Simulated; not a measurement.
The numbers below are computed, except where a source is named.
Cn, configuration [Rn] 5f14 6d10 7d2 (a chosen configuration; the ground configuration is not known).

Level of theory: scalar-relativistic Kohn-Sham, SOGGA, spin-unpolarised, spherical densities, point nucleus (a radial shooting solver on a logarithmic mesh with Libxc functionals).

Energy parts (eV):
part                       energy
total                 -1280501.11
kinetic                1729136.31
electron-nucleus      -3445288.98
Hartree                 453971.76
exchange-correlation    -18320.21

Orbitals (lengths in bohr, moments of r in powers of bohr; <r^-3> diverges for s and p1/2; r(90%) holds 90 % of the orbital's charge):
| orbital | occ. | eigenvalue (eV) | r(90%) | <1/r> | <r^-3> | <r^2> |
|---|---|---|---|---|---|---|
| 1s | 2 | -193747.2 | 0.0186 | 192.5 | - | 0.0001384 |
| 2s | 2 | -39464.81 | 0.0648 | 45.22 | - | 0.002016 |
| 2p | 6 | -29386.16 | 0.0685 | 31.37 | 116500 | 0.002132 |
| 3s | 2 | -10569.70 | 0.158 | 15.99 | - | 0.01317 |
| 3p | 6 | -7887.947 | 0.176 | 12.28 | 30670 | 0.01601 |
| 3d | 10 | -6312.808 | 0.167 | 11.04 | 2679 | 0.01369 |
| 4s | 2 | -3020.028 | 0.327 | 6.960 | - | 0.05895 |
| 4p | 6 | -2155.192 | 0.371 | 5.579 | 8902 | 0.07548 |
| 4d | 10 | -1556.089 | 0.392 | 4.988 | 733.3 | 0.08146 |
| 4f | 14 | -999.6182 | 0.384 | 4.628 | 172.1 | 0.07365 |
| 5s | 2 | -787.3590 | 0.634 | 3.288 | - | 0.2274 |
| 5p | 6 | -500.3627 | 0.742 | 2.658 | 2544 | 0.3089 |
| 5d | 10 | -282.4666 | 0.853 | 2.269 | 184.8 | 0.3971 |
| 6s | 2 | -148.5407 | 1.30 | 1.489 | - | 0.9481 |
| 5f | 14 | -83.3624 | 1.07 | 1.828 | 31.37 | 0.5862 |
| 6p | 6 | -72.1704 | 1.66 | 1.129 | 502.6 | 1.521 |
| 7s | 0 | -18.5667 | 3.23 | 0.5668 | - | 5.663 |
| 6d | 10 | -18.5478 | 2.49 | 0.7729 | 20.95 | 3.188 |
| 7p | 0 | -6.6107 | 5.10 | 0.3681 | 45.74 | 13.30 |
| 7d | 2 | -1.1662 | 10.7 | 0.1648 | 0.5476 | 60.04 |

The highest occupied level is 7d at -1.166 eV. The configuration is held as typed, so some empty levels lie below it. Summed over all electrons, <r^2> = 180.2 bohr^2, which gives a Langevin (diamagnetic) susceptibility term of -143 x 10^-6 cm^3/mol.

Cost: the calculation behind this took 0.32 s on one thread (processor not recorded).
